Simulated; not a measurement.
Values are calculated unless marked as measured or tabulated.
Rf IV, configuration [Rn] 5f14 7s(up 1, down 0). Level of theory: scalar-relativistic Kohn-Sham, PBE, spin-polarised, spherical densities, finite nucleus; Fermi nuclear charge, rms radius 5.95 fm (estimated from 0.836 A^(1/3) + 0.57 fm) (a radial shooting solver on a logarithmic mesh with Libxc functionals).

Unscreened Slater integrals over Kohn-Sham orbitals (eV). They are taken over the spin-up orbitals.

integral     value
F0(7s,7s)   9.0642
F0(7s,5f)   11.422
G3(7s,5f)  0.64450
F0(7s,6p)   10.863
G1(7s,6p)   1.3512
F0(7s,6s)   11.196
G0(7s,6s)  0.51764
F0(5f,5f)   26.469
F2(5f,5f)   13.211
F4(5f,5f)   8.6718
F6(5f,5f)   6.3878
F0(5f,6p)   19.714
F2(5f,6p)   8.2750
G2(5f,6p)   4.8444
G4(5f,6p)   3.6600
F0(5f,6s)   23.233
G3(5f,6s)   6.7975
F0(6p,6p)   17.057
F2(6p,6p)   9.3496
F0(6p,6s)   18.785
G1(6p,6s)   11.289
F0(6s,6s)   21.483

Timing: the calculation behind this took 0.46 s (wall time) on one thread (processor not recorded).
